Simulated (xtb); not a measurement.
Input for xtb:
```
$ xtb mol.xyz --gfn 2 --chrg -1 --uhf 1 --etemp 5000 --json

# file mol.xyz
8

B      0.35909216     1.09257942     0.70970848
H      1.49703076     1.00453310     1.10338850
H      0.22457171     2.01491813    -0.05794338
H     -0.42616556     1.12852138     1.62641707
P     -0.08671258    -0.51571334    -0.30530131
H      0.26564299    -0.11885667    -1.73906866
H     -1.41769812    -0.31239072    -0.67780275
H     -0.63815387    -1.44392229     0.77598649
```

Problem. What does this run give for the total energy (a free energy at this electronic temperature), partial charges in atom order?

Solution. 
```json
{
 "total energy (a free energy at this electronic temperature)": "-6.9537 Eh",
 "partial_charges_in_atom_order": "B1 0.28, H2 -0.22, H3 -0.22, H4 -0.22, P5 -0.59, H6 -0.02, H7 0.00, H8 -0.01"
}
```
